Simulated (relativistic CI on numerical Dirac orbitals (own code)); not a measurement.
Calculated at this level of theory: Dirac-Coulomb-Breit CI, orbitals from a KLI potential per configuration, model QED (radiative potential, 1s self-energy scaled to tabulated hydrogen-like ionisation energies), unscaled Slater integrals (own radial code, finite nucleus).

Configuration list: 1s², 1s2s, 1s2p, 1s3s, 1s3p, 1s3d, 1s4s, 1s4p, 1s4d, 1s4f, 1s5s, 1s5p, 1s5d, 1s5f, 1s5g, 1s6s, 1s6p, 1s6d, 2s². Levels of other configurations are missing.

At this charge energies of transitions that change n are usually good to better than 1 %, and those within a shell (Δn = 0) to a few per cent.

Outline of the computed level scheme of Cf XCVII. Lowest level of each configuration: 1s² ¹S0 at 0 eV; 1s2s ³S1 at 111351 eV; 1s2p ³P°1 at 111496 eV; 1s3s ³S1 at 133893 eV; 1s3p ³P°1 at 133928 eV; 1s3d ³D2 at 135721 eV; 1s4s ³S1 at 141489 eV; 1s4p ³P°1 at 141503 eV; 1s4d ³D2 at 142248 eV.

Some strong electric-dipole decays among the lowest 27 levels: 1s2p ¹P°1 → 1s² ¹S0 (6.4e+16 s⁻¹); 1s2p ³P°1 → 1s² ¹S0 (3.9e+16 s⁻¹); 1s3p ¹P°1 → 1s² ¹S0 (1.9e+16 s⁻¹); 1s3p ³P°1 → 1s² ¹S0 (8.4e+15 s⁻¹); 1s4p ¹P°1 → 1s² ¹S0 (7.8e+15 s⁻¹); 1s3d ³D2 → 1s2p ³P°1 (5.9e+15 s⁻¹); 1s3d ³D3 → 1s2p ³P°2 (5.6e+15 s⁻¹); 1s3d ¹D2 → 1s2p ¹P°1 (5.0e+15 s⁻¹).

LS names give the leading component of a level, which can be under half, so a name can repeat, a term be missing and a line seem to break the LS rules.

Cost: a run of the calculation behind this took 3.9 s of wall time on one thread (processor not recorded).
